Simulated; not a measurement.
Program: an electronic-structure code. Geometries: PBE0-D4/def2-TZVP. ΔE: electronic, gas phase. CCSD(T)/CBS is the MP2 limit (def2-TZVPP, def2-QZVPP) plus CCSD(T) − MP2 in def2-TZVPP, frozen cores. DFT in def2-TZVPP. B3LYP here is the variant with VWN-RPA as its local correlation; programs differ in this. def2 core potentials past Kr. For In outer-core shells are correlated without core-valence functions, which leaves a few kJ/mol of doubt a bond. Each species was taken in one conformer, which may not be the lowest. Close contacts that the SMILES don't draw, and that count in the energies: O···In 2.38 Å in `[CH3][In]([F])[O][Si](O)(O)O`.

Reaction (redistribution): `[CH3][In]([F])[O][SiH3]` + `BO[Si](O)(O)O` → `[CH3][In]([F])[O][Si](O)(O)O` + `BO[SiH3]`

```csv
level,ΔE (kcal/mol),difference from CCSD(T)/CBS
BLYP-D4,-7.1,3.2
r2SCANh-D4,-9.9,0.4
PBE,-8.1,2.2
r2SCAN,-9.9,0.4
PBE0,-8.4,1.9
B3LYP,-6.4,3.9
CAM-B3LYP,-7.8,2.5
MP2/def2-SVP,-12.4,-2.1
HF/def2-TZVPP,-4.7,5.6
CCSD(T)/def2-TZVPP,-9.7,0.6
CCSD(T)/CBS,-10.3,0
```

Largest T1 diagnostic among the species: 0.015.

Leaving LDA and LC-ωPBE aside and taking each functional with its dispersion term where it has one, the values, not all of them listed here, spread over 3.2 kcal/mol, from ωB97M-V to BLYP-D4. LDA lies −4.4 kcal/mol from PBE without D4. At CCSD(T), def2-SVP lies −2.1 kcal/mol from the extrapolated value and def2-TZVPP +0.6 kcal/mol. The D4 term adds −1.2 kcal/mol with B3LYP and −0.6 kcal/mol with PBE0; it sums over pairs of atoms, weighted by their polarisabilities, and B3LYP, whose exchange is more repulsive, gets the larger term.

CCSD(T)/CBS has its own doubt, a few kJ/mol and more with outer-core shells, so smaller differences from it don't rank the levels.

Wall-clock times of runs on species here (8 to 14 atoms): BLYP-D4/def2-TZVPP single point (4 runs), 0.75 to 9.5 s each on 2 to 4 threads, plus one NVIDIA H100 GPU for one of the runs; PBE0-D4/def2-TZVP vibrational analysis (4 runs), 25 s to 3.1 min each on 2 to 4 threads, plus one NVIDIA H100 GPU for 2 of the runs. They ran on various AMD EPYC and Arm Neoverse processors (where recorded). Some hosts and some GPUs were shared with other jobs. The program was a development build.
